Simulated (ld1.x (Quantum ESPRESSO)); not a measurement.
**Pseudopotential generation for rubidium: PAW, LDA (PZ), scalar-relativistic.**

The input file (ld1.x (Quantum ESPRESSO) 7.5):

```
&input
   title='Rb', zed=37., rel=1, dft='PZ', iswitch=3,
   config='[Kr] 4d0 5s0.5 5p0.5',
   nld=3, rlderiv=4.65, eminld=-4.0, emaxld=5.0, deld=0.02
 /
 &inputp
   pseudotype=3, lpaw=.true., tm=.true., lloc=-1, rcloc=0.85,
   nlcc=.true., new_core_ps=.true.,
   which_augfun='PSQ', rmatch_augfun=0.40,
   file_pseudopw='Rb.UPF', file_wfcaegen='ae.wfc', file_wfcncgen='nc.wfc', file_beta='beta', file_chi='chi', file_wfcusgen='us.wfc'
 /
6
4S  1  0   2.00   0.00  2.25  2.70  0.0
5S  2  0   0.50   0.00  2.25  2.70  0.0
4P  2  1   6.00   0.00  0.55  0.60  0.0
5P  3  1   0.50   0.00  0.55  0.60  0.0
4D  3  2   0.00   0.00  3.40  4.30  0.0
4D  3  2   0.00   1.70  3.40  4.30  0.0
 &test
   configts(1)='4s2 4p6 4d0 5s0.5 5p0.5'
 /
```

Command:

```bash
ld1.x < Rb.in > Rb.out
```

Output (shortened: banner, matrices, multipoles, cross overlaps and the repeated all-electron block are left out):

```
[... start of the log left out ...]
     Expected ecutrho=    2288.4788 due to l1=  2   l2=  2

     Estimated PAW energy = -232.561818 Ryd

     ------------------- End of pseudopotential generation -------------------

     Computing logarithmic derivative in   4.63136

       Warning: n=2, l=1 expected 0 nodes, found 1
       Setting wfc to zero for this iteration
       (This warning will only be printed once per wavefunction)

       Zero norm: self consistency problem; state:  2 (l=  1, j=0.0)

       Warning: n=3, l=1 expected 1 nodes, found 2
       Setting wfc to zero for this iteration
       (This warning will only be printed once per wavefunction)

       Zero norm: self consistency problem; state:  5 (l=  1, j=0.0)

       Warning: n=1, l=0 expected 0 nodes, found 1
       Setting wfc to zero for this iteration
       (This warning will only be printed once per wavefunction)

       Zero norm: self consistency problem; state:  1 (l=  0, j=0.0)
       Zero norm: self consistency problem; state:  2 (l=  1, j=0.0)
       Zero norm: self consistency problem; state:  5 (l=  1, j=0.0)

 %%%%%%%%%%%%%%%%%%%%%%%%%%%%%%%%%%%%%%%%%%%%%%%%%%%%%%%%%%%%%%%%%%%%%%%%%%%%%%
     Error in routine new_paw_hamiltonian (1):
     negative rho
 %%%%%%%%%%%%%%%%%%%%%%%%%%%%%%%%%%%%%%%%%%%%%%%%%%%%%%%%%%%%%%%%%%%%%%%%%%%%%%

     stopping ...
```

The run stopped because the pseudo-density turned negative during the self-consistent test, most likely because a state had been found with a wrong node count and its wave set to zero before.

The run took about 0.46 s on one core of a shared server CPU.
